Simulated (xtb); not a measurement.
The aim was a calculation of thulium atom (Tm), doublet (GFN-xTB shapes and energies of metal compounds can be far from the true ones) (GFN-xTB holds the 4f electrons in the core, so unpaired electrons go into valence orbitals and the state isn't the physical one), atoms displaced at random by about 0.06 Å a coordinate with GFN2-xTB (xtb).

The xtb input:
```
$ xtb mol.xyz --gfn 2 --chrg 0 --uhf 1 --opt --iterations 3 --json

# file mol.xyz
1

Tm     0.03075908     0.05312810     0.01464214
```

Output, abridged:

```
          :  PC potential                    false          :
          :  electronic temp.          300.0000000     K    :
          :  accuracy                    1.0000000          :
          :  -> integral cutoff          0.2500000E+02      :
          :  -> integral neglect         0.1000000E-07      :
          :  -> SCF convergence          0.1000000E-05 Eh   :
          :  -> wf. convergence          0.1000000E-03 e    :
          :  Broyden damping             0.4000000          :
          :  net charge                          0          :
          :  unpaired electrons                  1          :
          ...................................................

 iter      E             dE          RMSdq      gap      omega  full diag
   1     -0.8319732 -0.831973E+00  0.141E+01    0.00       0.0  T
   2     -0.8319732  0.266454E-14  0.113E+01    0.00       0.0  T
   3     -0.8319732  0.155431E-14  0.871E+00    0.00       0.0  T

   *** convergence criteria cannot be satisfied within 3 iterations ***

         #    Occupation            Energy/Eh            Energy/eV
      -------------------------------------------------------------
         1        2.0000           -0.2932910              -7.9809
         2        0.2000           -0.2247462              -6.1157 (HOMO)
         3        0.2000           -0.2247462              -6.1157 (LUMO)
         4        0.2000           -0.2247462              -6.1157
         5        0.2000           -0.2247462              -6.1157
         6        0.2000           -0.2247462              -6.1157
         7                         -0.0461400              -1.2555
       ...                                ...                  ...
ERROR STOP

Error termination. Backtrace:
         9                         -0.0461400              -1.2555
      -------------------------------------------------------------
                  HL-Gap            0.0000000 Eh            0.0000 eV
             Fermi-level           -0.2428676 Eh           -6.6088 eV

########################################################################
[ERROR] Program stopped due to fatal error
-3- Single point calculation terminated
-2- xtb_calculator_singlepoint: Electronic structure method terminated
-1- scf: Self consistent charge iterator did not converge
########################################################################

abnormal termination of xtb
```

**Question.** Diagnose this run.

**Answer.** --iterations 3 is too few SCF cycles. The run doesn't converge: `-1- scf: Self consistent charge iterator did not converge`. Mend: leave the default.
```diff
-$ xtb mol.xyz --gfn 2 --chrg 0 --uhf 1 --opt --iterations 3 --json
+$ xtb mol.xyz --gfn 2 --chrg 0 --uhf 1 --opt --json
```
The mended run converges to -0.83197 Eh.
